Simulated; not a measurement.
A set of 12 reactions (redistribution), with CCSD(T)/CBS values in kJ/mol:

```tsv
reaction	ΔE
`[OH][Al]([Cl])[Br]` + `F[Si]S` → `[OH][Al]([F])[Cl]` + `S[Si]Br`	3.5
`O[SiH2]N[Si](O)(O)O` + `O[Si@H](Cl)[Si@@H](O)F` → `O[SiH](Cl)[Si](O)(O)O` + `O[SiH2]N[SiH](O)F`	-0.9
`[NH2][Ga]([NH2])[Cl]` + `[NH2][Cd][Br]` → `[NH2][Ga]([Cl])[Br]` + `[NH2][Cd][NH2]`	70.4
`[CH3][Ga]([CH3])[NH2]` + `[CH3][Ga]([CH3])[O][SiH3]` → `[CH3][Ga]([CH3])[O][Ga]([CH3])[CH3]` + `N[SiH3]`	39.1
`N[SiH2]CBS` + `SBCl` → `[SiH3]CBS` + `NB(S)Cl`	-50.3
`N#[C][AlH][Cl]` + `B[SiH2]CF` → `FC[SiH2][AlH][Cl]` + `BC#N`	-36.1
`[NH2][SnH2][Cl]` + `O[SiH2][GeH2][F]` → `O[SiH2][SnH2][Cl]` + `[NH2][GeH2][F]`	-39.8
`[NH2][SnH2][Cl]` + `O[Si](S)(S)Cl` → `[NH2][SnH2][OH]` + `S[Si](S)(Cl)Cl`	94.9
`[OH][SnH]([F])[F]` + `B[SiH](C)Cl` → `[BH2][SnH]([OH])[F]` + `C[SiH](F)Cl`	-106.8
`[GeH3][SiH2][SiH2][SiH2][GeH3]` + `[SiH3][SnH2][Cl]` → `[Cl][SnH2][GeH3]` + `[SiH3][SiH2][SiH2][SiH2][GeH3]`	-3.0
`[SiH3][N]([SiH3])[AlH][Cl]` + `[Cl][AlH][Cl]` → `[AlH2][N]([SiH3])[SiH3]` + `[Cl][Al]([Cl])[Cl]`	17.9
`CB([SiH3])BS` + `[CH3][Al]([SH])[Cl]` → `[CH3][Al]([Cl])[BH]S` + `CB([SiH3])S`	35.0
```

Isolated molecules relaxed with PBE0-D4/def2-TZVP; ΔE leaves out vibrations. CCSD(T)/CBS is the MP2 limit (def2-TZVPP, def2-QZVPP) plus CCSD(T) − MP2 in def2-TZVPP, frozen cores. This one scheme is used for every species. DFT in def2-TZVPP. B3LYP here is the variant with VWN-RPA as its local correlation; programs differ in this. Elements past krypton have def2 core potentials. For Br, Cd, Ga, Ge, Sn outer-core shells are correlated without core-valence functions, which leaves a few kJ/mol of doubt a bond. Scalar relativity is left out up to krypton. Each species was taken in one conformer, which may not be the lowest. Close contacts that the SMILES don't draw, and that count in the energies: Al···F 2.02 Å in `FC[SiH2][AlH][Cl]`.

**Question.** Give the mean, mean absolute and largest difference (level minus CCSD(T)/CBS, kJ/mol) for: PBE-D4, r2SCAN-D4, ωB97X-V, ωB97M-V, B2PLYP, r2SCAN, B3LYP, HF/def2-TZVPP, MP2/def2-TZVPP, CCSD/def2-TZVPP, HF/def2-QZVPP, MP2/def2-QZVPP, MP2/CBS(def2), CCSD/CBS(def2). (Estimate.)

**Answer.** The calculation gave: 
| level | mean | mean absolute | largest |
| --- | --- | --- | --- |
| PBE-D4 | -2.6 | 5.9 | 15.5 |
| r2SCAN-D4 | -0.2 | 3.7 | -8.8 |
| ωB97X-V | 1.2 | 2.5 | 7.8 |
| ωB97M-V | 0.5 | 2.3 | 6.4 |
| B2PLYP | -0.5 | 2.2 | -6.6 |
| r2SCAN | -0.1 | 3.6 | -8.0 |
| B3LYP | 0.2 | 3.0 | 7.3 |
| HF/def2-TZVPP | 6.2 | 10.2 | 23.2 |
| MP2/def2-TZVPP | -2.4 | 3.1 | -13.2 |
| CCSD/def2-TZVPP | 0.3 | 2.8 | -6.4 |
| HF/def2-QZVPP | 6.4 | 10.0 | 23.0 |
| MP2/def2-QZVPP | -1.8 | 2.5 | -7.9 |
| MP2/CBS(def2) | -1.5 | 2.2 | -4.5 |
| CCSD/CBS(def2) | 1.2 | 2.2 | 4.5 |

The largest T1 diagnostic in the set is 0.015, for `F[Si]S` (customary mark 0.02).

CCSD(T)/CBS is a level of theory with its own doubt, and the functionals carry their triple-zeta basis error, so these figures describe this set and don't rank the functionals.

Wall-clock times of runs on species here (4 to 19 atoms): PBE-D4/def2-TZVPP single point (47 runs), 0.5 to 15 s each on 2 to 5 threads, plus one NVIDIA H100 GPU for 8 of the runs; r2SCAN-D4/def2-TZVPP single point (47 runs), 0.85 to 13 s each on 2 to 5 threads, plus one NVIDIA H100 GPU for 8 of the runs; wB97X-V/def2-TZVPP single point (47 runs), 1.3 to 17 s each on 2 to 5 threads, plus one NVIDIA H100 GPU for 8 of the runs; CCSD(T)/def2-QZVPP single point (12 runs), 2.4 s to 5.5 min each on 2 to 4 threads, plus one NVIDIA H100 GPU for 7 of the runs; PBE0-D4/def2-TZVP relaxation (47 runs), 2.1 s to 4.9 min each on 2 to 5 threads, plus one NVIDIA H100 GPU for 9 of the runs; PBE0-D4/def2-TZVP vibrational analysis (34 runs), 11 s to 4.2 min each on 2 to 4 threads, plus one NVIDIA H100 GPU for 2 of the runs. They ran on various AMD EPYC, Arm Neoverse and Intel Xeon processors (where recorded). Some hosts and some GPUs were shared, and the program was a development build.
